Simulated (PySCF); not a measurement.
```xyz
24

C     -0.7304     1.1490     0.6606
C      0.4867     1.3811    -0.3813
B     -0.5310    -1.5681     0.4143
B      1.0339    -0.9247     1.0017
B     -1.0300     0.8827    -1.0065
B      0.8657     0.8223     1.1947
B     -0.4991    -0.2426     1.5993
B      0.8085    -1.3126    -0.7323
B     -0.8616    -0.8644    -1.1992
B      0.5024     0.2074    -1.6032
B      1.6651     0.1704    -0.2532
B     -1.6617    -0.2056     0.2493
H     -1.1856     2.0453     1.0772
H      0.7560     2.4156    -0.5849
H     -0.9259    -2.6550     0.7246
H      1.7680    -1.5354     1.7232
H     -1.6840     1.6905    -1.5906
H      1.3678     1.5933     1.9530
H     -0.8963    -0.2352     2.7257
H      1.3946    -2.2125    -1.2617
H     -1.4823    -1.4319    -2.0507
H      0.8677     0.5328    -2.6928
H      2.8053     0.4711    -0.4429
H     -2.8340    -0.1735     0.4757
```

Charge 0, multiplicity 1.

### Question
Give the Mulliken and meta-Löwdin atomic charges from CAM-B3LYP-D3(BJ)/def2-SVP // B3LYP-D3(BJ)/def2-SVP (PySCF).

### Answer

```tsv
atom	Mulliken (e)	meta-Löwdin (e)
C1	-0.09	-0.01
C2	-0.09	-0.01
B3	-0.03	-0.10
B4	-0.01	-0.11
B5	0.10	-0.01
B6	0.10	-0.01
B7	0.08	-0.06
B8	-0.03	-0.10
B9	-0.01	-0.11
B10	0.08	-0.06
B11	0.08	-0.06
B12	0.08	-0.06
H13	0.08	0.16
H14	0.08	0.16
H15	-0.08	0.03
H16	-0.07	0.04
H17	0.00	0.04
H18	0.00	0.04
H19	-0.03	0.04
H20	-0.08	0.03
H21	-0.07	0.04
H22	-0.03	0.04
H23	-0.03	0.04
H24	-0.03	0.04
```
